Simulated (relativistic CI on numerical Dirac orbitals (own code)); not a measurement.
## Electric-dipole lines of Ts70+

These numbers are calculated, not measured: Dirac-Coulomb-Breit CI, orbitals from a KLI potential per configuration, a model potential for QED, unscaled Slater integrals (own radial code, finite nucleus).

CI space (outside the closed core [Ar] 3d10): 4s2.4p6.4d10.4f, 4s2.4p6.4d9.4f2, 4s2.4p6.4d10.5s, 4s2.4p5.4d10.4f2, 4s2.4p6.4d10.5p, 4s2.4p6.4d9.4f.5s, 4s.4p6.4d10.4f2, 4s2.4p6.4d10.5d, 4s2.4p6.4d9.4f.5p, 4s2.4p6.4d10.5f, 4s2.4p6.4d10.5g, 4s2.4p5.4d10.4f.5s, 4s2.4p6.4d10.6s, 4s2.4p6.4d9.4f.5f, 4s2.4p6.4d10.6p, 4s2.4p6.4d10.6d, 4s2.4p6.4d10.6f, 4s.4p6.4d10.5s2, 4s2.4p5.4d10.4f.5d, 4s2.4p6.4d10.7s. Double excitations out of closed p, d and f shells are left out; levels of such configurations are missing from the list, as are those of other unlisted configurations, and high levels can miss mixing partners.

```csv
λ vac (nm),Lower,Upper,A (s⁻¹),gf,Branching (%)
0.57506,4s2.4p6.4d10.4f 2F°_5/2 [1],4s2.4p6.4d10.5g 2G_7/2 [329],1.75e+14,6.94e+00,96.4
0.58853,4s2.4p6.4d10.4f 2F°_7/2 [2],4s2.4p6.4d10.5g 2G_9/2 [336],1.74e+14,9.02e+00,99.7
0.65693,4s2.4p6.4d10.4f 2F°_7/2 [2],4s2.4p5.4d10.4f.5s 2D_5/2 [273],4.59e+13,1.78e+00,93.6
0.65709,4s2.4p6.4d10.4f 2F°_7/2 [2],4s2.4p5.4d10.4f.5s 2F_7/2 [272],5.79e+13,3.00e+00,97.1
0.65809,4s2.4p6.4d10.4f 2F°_5/2 [1],4s2.4p5.4d10.4f.5s 2F_5/2 [245],7.25e+13,2.83e+00,98.0
0.66032,4s2.4p6.4d10.4f 2F°_5/2 [1],4s2.4p5.4d10.4f.5s 2G_7/2 [241],5.50e+13,2.88e+00,96.7
0.66114,4s2.4p6.4d10.4f 2F°_7/2 [2],4s2.4p5.4d10.4f.5s 2G_9/2 [267],5.88e+13,3.86e+00,97.1
0.76391,4s2.4p6.4d10.4f 2F°_7/2 [2],4s2.4p6.4d9.4f.5p 2F_7/2 [235],2.90e+13,2.03e+00,99.5
0.76891,4s2.4p6.4d10.4f 2F°_5/2 [1],4s2.4p6.4d9.4f.5p 2G_7/2 [221],2.05e+13,1.46e+00,99.5
1.8639,4s2.4p6.4d10.4f 2F°_5/2 [1],4s2.4p6.4d9.4f2 2F_5/2 [80],1.73e+13,5.41e+00,100.0
1.8717,4s2.4p6.4d10.4f 2F°_7/2 [2],4s2.4p6.4d9.4f2 2D_5/2 [100],1.29e+13,4.07e+00,100.0
1.8720,4s2.4p6.4d10.4f 2F°_5/2 [1],4s2.4p6.4d9.4f2 2D_3/2 [78],9.86e+12,2.07e+00,100.0
1.8836,4s2.4p6.4d10.4f 2F°_7/2 [2],4s2.4p6.4d9.4f2 2F_7/2 [96],1.71e+13,7.26e+00,99.9
1.8920,4s2.4p6.4d10.4f 2F°_7/2 [2],4s2.4p6.4d9.4f2 2G_9/2 [95],5.70e+12,3.06e+00,100.0
1.9066,4s2.4p6.4d10.4f 2F°_7/2 [2],4s2.4p6.4d9.4f2 2G_9/2 [94],6.74e+12,3.67e+00,100.0
1.9487,4s2.4p6.4d10.4f 2F°_5/2 [1],4s2.4p6.4d9.4f2 2G_7/2 [71],7.42e+12,3.38e+00,100.0
2.1398,4s2.4p6.4d9.4f2 2K_13/2 [6],4s2.4p5.4d10.4f2 2I°_11/2 [113],5.04e+12,4.15e+00,76.0
2.1411,4s2.4p6.4d9.4f2 4K_15/2 [16],4s2.4p5.4d10.4f2 4I°_13/2 [123],4.93e+12,4.74e+00,74.6
2.3858,4s2.4p6.4d10.4f 2F°_5/2 [1],4s2.4p6.4d9.4f2 2G_7/2 [46],3.95e+12,2.69e+00,100.0
2.4138,4s2.4p6.4d10.4f 2F°_7/2 [2],4s2.4p6.4d9.4f2 2F_7/2 [63],3.02e+12,2.11e+00,99.0
```

Terms are leading LS components. Brackets give the number of a level in order of energy, since labels repeat. The list gives strong lines, with weight on those to low levels, without lines whose two gauges differ by over a factor of 2.5, among the lowest 400 of 733 levels, so that lines to higher ones, which can be the strongest, are missing. Levels whose partners in the same complex of configurations lie outside the list can be far off, and so can their lines. Rates are taken at the computed energies, electric ones in the length gauge.

At this charge energies of transitions that change n are usually good to better than 1 %, and those within a shell (Δn = 0) to a few per cent.

LS names give the leading component of a level, which can be under half, so a name can repeat, a term be missing and a line seem to break the LS rules.

Time and hardware: the run behind this took 1.6 s on one thread of Arm Neoverse V2. The host was shared with other jobs, which can slow a run.
